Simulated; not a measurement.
Molecule: WF (charge 0, quartet). The spin state was set by rule; other spins were not relaxed. SMILES: [F][W]
Geometry from a B3LYP-D3(BJ)/def2-TZVP optimisation:
```
W
F 1 1.8348
```
Charge 0, spin multiplicity 4.

Wanted: vertical electron affinity (to the quintet state of charge -1; a negative value means that the extra electron is unbound and the number depends on the basis; each state is the SCF solution reached for its spin; the UHF <S^2> is 6.43 for the quintet (pure: 6.00) and 4.23 for the quartet (pure: 3.75); for the quintet T1 is 0.082; for the quartet the Hartree-Fock reference is unstable and T1 is 0.070), in eV. Valence correlation only, unless marked. UHF or UKS for open shells. Spin-orbit coupling is left out. Frozen are the shells of the preceding noble gas and the d and f shells that filled before the atom's block. Past Kr the def2 sets carry scalar-relativistic core potentials. Anions need diffuse functions: def2-D sets add few. 

| level | program | vertical electron affinity (eV) |
|---|---|---|
| SVWN5/def2-TZVPD | unnamed code | 1.70 |
| PBE/def2-TZVPD | unnamed code | 1.47 |
| r2SCAN/def2-TZVPD | unnamed code | 1.43 |
| B3LYP/def2-TZVPD | unnamed code | 1.49 |
| PBE0/def2-TZVPD | unnamed code | 1.49 |
| BHLYP/def2-TZVPD | unnamed code | … |
| CAM-B3LYP/def2-TZVPD | unnamed code | 1.43 |
| wB97M-V/def2-TZVPD | unnamed code | 1.44 |
| wB97X-V/def2-TZVPD | unnamed code | … |
| CCSD/def2-SVPD | unnamed code | … |
| CCSD/def2-QZVPPD | unnamed code | 1.47 |

Question: Fill in the missing entries.

Answer: 
- BHLYP/def2-TZVPD, vertical electron affinity (eV): 1.37
- wB97X-V/def2-TZVPD, vertical electron affinity (eV): 1.31
- CCSD/def2-SVPD, vertical electron affinity (eV): 1.52
